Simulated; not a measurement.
Cost and result for the atomization energy of C₂H₉GeInSZn, SMILES `C[S][InH][Zn][CH2][GeH3]` (15 atoms, 14 bonds).

```xyz
15

C     2.1360    0.1167   -1.4741
S     3.2431    1.2654   -0.5992
In    1.9674    1.9009    1.3322
Zn   -0.3539    0.7664    1.4123
C    -2.0575   -0.1954    1.2799
Ge   -2.1229   -1.3113   -0.3169
H     1.8981   -0.7556   -0.8653
H     1.2142    0.6069   -1.7872
H     2.6616   -0.2238   -2.3666
H     2.8639    3.0095    2.3062
H    -2.1965   -0.8286    2.1610
H    -2.8864    0.5179    1.2483
H    -3.4495   -2.0868   -0.4522
H    -1.9469   -0.4441   -1.5813
H    -0.9709   -2.3381   -0.2972
```

Charge 0, multiplicity 1. For Zn the d shell is correlated and the shells below it are frozen. Correlated methods include outer-core shells of Ge, In, which these sets cover unevenly. Scalar relativity is left out up to krypton. In takes the def2 core potential. All single points use the PBE0-D4/def2-TZVP geometry. It is one conformer, not always the lowest. Program: an electronic-structure code. All runs use 2 threads of an AMD EPYC 7R13 on a shared host and a share of an NVIDIA H100 80 GB. Times are those of one run each, without the atoms' runs, and a repeat can differ threefold. Electronic energies, without spin–orbit coupling; frozen cores. CCSD(T)/CBS adds CCSD(T) − MP2 in def2-TZVPP to the MP2 limit, and its time is that of the two runs behind it. T1 = 0.014. With those shells the extrapolation isn't a true limit. B3LYP takes the VWN-RPA correlation (the form of Gaussian; ORCA's B3LYP/G). HSE06 is the plane-wave form, built on full-range PBE exchange.

CCSD(T)/CBS is a level of theory with its own doubt, some kJ/mol a heavy atom from the limit and from the frozen cores, so smaller differences don't rank the functionals.

```json
{"level": "r2SCAN-D4/def2-TZVPP (with forces)", "functions": "392", "wall time": "19 s"}
{"level": "B2PLYP/def2-TZVPP", "functions": "392", "wall time": "21 s"}
{"level": "CAM-B3LYP-D4/def2-TZVPP", "functions": "392", "wall time": "21 s"}
{"level": "BHLYP-D4/def2-TZVPP", "functions": "392", "wall time": "22 s"}
{"level": "CCSD(T)/def2-SVP", "functions": "180", "wall time": "22 s"}
{"level": "MP2/def2-QZVPP", "functions": "725", "wall time": "23 s"}
{"level": "r2SCANh-D4/def2-TZVPP", "functions": "392", "wall time": "25 s"}
{"level": "PBE-D4/def2-TZVPP (with forces)", "functions": "392", "wall time": "25 s"}
{"level": "ωB97X-V/def2-TZVPP", "functions": "392", "wall time": "25 s"}
{"level": "HSE06-D4/def2-TZVPP", "functions": "392", "wall time": "26 s"}
{"level": "B3LYP-D4/def2-TZVPP (with forces)", "functions": "392", "wall time": "28 s"}
{"level": "CCSD(T)/def2-TZVPP", "functions": "392", "wall time": "52 s"}
{"level": "CCSD(T)/CBS(def2)", "functions": "–", "wall time": "75 s"}
```

**Question.** What atomization energy does each give, and how far from CCSD(T)/CBS? (An estimate is asked.)

**Answer.** The program gave:
```
                             level  atomization (kcal/mol)  difference from CCSD(T)/CBS  per bond
r2SCAN-D4/def2-TZVPP (with forces)                  1058.9                          2.8       0.2
                 B2PLYP/def2-TZVPP                  1032.1                        -24.0      -1.7
           CAM-B3LYP-D4/def2-TZVPP                  1049.6                         -6.5      -0.5
               BHLYP-D4/def2-TZVPP                  1025.9                        -30.2      -2.2
                  CCSD(T)/def2-SVP                   992.6                        -63.5      -4.5
                    MP2/def2-QZVPP                  1049.5                         -6.6      -0.5
             r2SCANh-D4/def2-TZVPP                  1054.6                         -1.5      -0.1
   PBE-D4/def2-TZVPP (with forces)                  1057.6                          1.5       0.1
                ωB97X-V/def2-TZVPP                  1060.8                          4.7       0.3
               HSE06-D4/def2-TZVPP                  1051.3                         -4.8      -0.3
 B3LYP-D4/def2-TZVPP (with forces)                  1041.5                        -14.6      -1.0
                CCSD(T)/def2-TZVPP                  1031.5                        -24.6      -1.8
                 CCSD(T)/CBS(def2)                  1056.1                          0.0       0.0
```

At CCSD(T), def2-SVP lies −63.5 kcal/mol from the extrapolated value and def2-TZVPP −24.6 kcal/mol: correlation converges slowly with the basis, and small sets miss more of it in the bonded molecule than in its fragments. From BLYP to BHLYP (50 % exact exchange), in def2-TZVPP and without D4, the atomization energy moves by +1.7 kcal/mol. The D4 term adds +14.5 kcal/mol with B3LYP and +7.8 kcal/mol with PBE0; it sums over pairs of atoms, weighted by their polarisabilities, and B3LYP, whose exchange is more repulsive, gets the larger term.

Spin–orbit coupling would lower the free In atoms strongly, and the atomization energy with them, by more than many differences here. For some Ge, Se and Sn compounds the MP2-based and the directly extrapolated limit differ by 10 to 25 kJ/mol.
